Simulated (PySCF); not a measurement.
PySCF 2.14 output of an unrestricted CAM-B3LYP calculation on a single atom or ion in aug-cc-pVTZ-PP with one added diffuse shell each of d, f type with ECP60MDF (6s5p5d3f, 67 functions), with scalar relativity through the core potential:

```
SCF conv_tol = 1e-09
number electrons alpha = 14  beta = 11
    T. Yanai, D. P. Tew, and N. C. Handy.,  Chem. Phys. Lett. 393, 51 (2004)
cycle= 1 E= -287.300597772232  delta_E= -0.00995  |g|= 0.0196  |ddm|= 0.623
cycle= 2 E= -287.301174398916  delta_E= -0.000577  |g|= 0.00895  |ddm|= 0.153
cycle= 3 E= -287.301380427245  delta_E= -0.000206  |g|= 0.00441  |ddm|= 0.0549
cycle= 4 E= -287.301565737275  delta_E= -0.000185  |g|= 0.0029  |ddm|= 0.056
cycle= 5 E= -287.301730136534  delta_E= -0.000164  |g|= 0.000819  |ddm|= 0.0839
cycle= 6 E= -287.301741286617  delta_E= -1.12e-05  |g|= 5.94e-05  |ddm|= 0.0274
cycle= 7 E= -287.301741315636  delta_E= -2.9e-08  |g|= 6.29e-06  |ddm|= 0.0022
cycle= 8 E= -287.301741315698  delta_E= -6.13e-11  |g|= 8.11e-07  |ddm|= 0.000142
converged SCF energy = -287.301741315698  <S^2> = 3.7523401  2S+1 = 4.0011699
```

The run itself started from symmetry-adapted Hartree-Fock orbitals and held the occupation by maximum overlap, on a logarithmic radial grid, so the iterations belong to that start.

Question: Which element, charge and spin multiplicity is this?

Answer: Rn+ (radon, charge +1), multiplicity 4; the state was [Xe] 4f14 5d10 6s1 6p5 7s1, high-spin 4P determinant (an excited configuration).

Energies and moments cover only the electrons outside the core potential. Spin-orbit coupling, absent here, splits the open shell strongly. The outer electron is Rydberg-like, and this basis confines it to a smaller radius and binds it less than a complete one would.
